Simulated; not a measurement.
The numbers below are computed, except where a source is named.
Initial-state core-level shifts of the seaborgium ion Sg3+ when its valence configuration changes from [Rn] 5f14 6d3. Code: a radial shooting solver on a logarithmic mesh with Libxc functionals. Model: scalar-relativistic Kohn-Sham, PBE, spin-polarised, spherical densities, point nucleus; open shells are filled with parallel spins first (spin-orbit coupling, left out, can overturn this in heavy ions). Shifts are changes of the shell-averaged eigenvalues in eV (positive: less bound).

valence                    2s       2p       3p       5p
5f13.5 6d3 7s0.5       -4.936   -4.936   -5.196   -4.811
5f13 6d3 7s1           -9.987   -9.987  -10.516   -9.700
5f12 6d3 7s1 7p1      -22.305  -22.303  -23.406  -21.581
5f14 6d2.5 7s0.5       -1.113   -1.114   -1.093   -1.081
5f13 6d3 7p1          -11.882  -11.879  -12.412  -11.593
5f13 6d2 7p2          -16.169  -16.166  -16.647  -15.773
5f13 6d2 7s2          -12.508  -12.511  -12.989  -12.123
5f11 6d4 7s1 7p1      -30.455  -30.449  -32.226  -29.286
5f11 6d3.5 7s1.5 7p1  -31.888  -31.884  -33.629  -30.643

Cost: 10 timed runs behind this took 0.42 to 0.44 s of wall time each (median 0.43 s), on one thread (processor not recorded).
